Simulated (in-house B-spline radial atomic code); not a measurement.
**Removing one electron from the copernicium ion Cn³⁴⁺**

Closed shell [Xe] 4f14 5d10. Computed with an all-electron radial atomic-structure program (B-spline basis): Koopmans values of Dirac-Hartree-Fock plus a diagonal self-energy, in second order or with its direct term screened (direct RPA, with the hole-particle interaction, or full time-dependent Hartree-Fock), linearised in energy; no-pair Dirac-Coulomb Hamiltonian, finite nucleus. Shifts add to the Koopmans value (the ΔSCF shift is orbital relaxation alone); the final value takes TDHF screening with Breit and QED.

The configuration is carried over from the isoelectronic series.

Command:
```bash
python run_mb.py task.json out
```
Settings (nuclear radius in fm, box in bohr, cutoff in hartree):
```
basis_form          2
Z                   112
core_configuration  [Xe] 4f14 5d10
rms_radius          6.07159
mass_number         285
speed_of_light      137.036
box_radius          3.288
lmax                7
intervals           57
virtual_cutoff      50176.0
```

Cost of the run: 4.9 min on 1 thread of Arm Neoverse N1 (shared host).

Energies in eV:

```tsv
subshell	Koopmans	ΔSCF shift	second order	direct RPA	hole-particle	TDHF	Breit + QED	final
5d5/2	1196.12	-1.035	?	?	?	?	?	?
5d3/2	1233.99	-1.189	0.725	0.726	0.658	0.675	-1.084	1233.58
```

(1) What does the self-energy do to 5d5/2?

Results:

(1) It shifts the removal energy by 0.598 eV in second order, 0.680 with direct RPA, 0.617 with the hole-particle term and 0.633 with TDHF screening (quasi-particle weight 0.992); Breit and QED add -0.671 eV. The final value is 1196.08 eV.
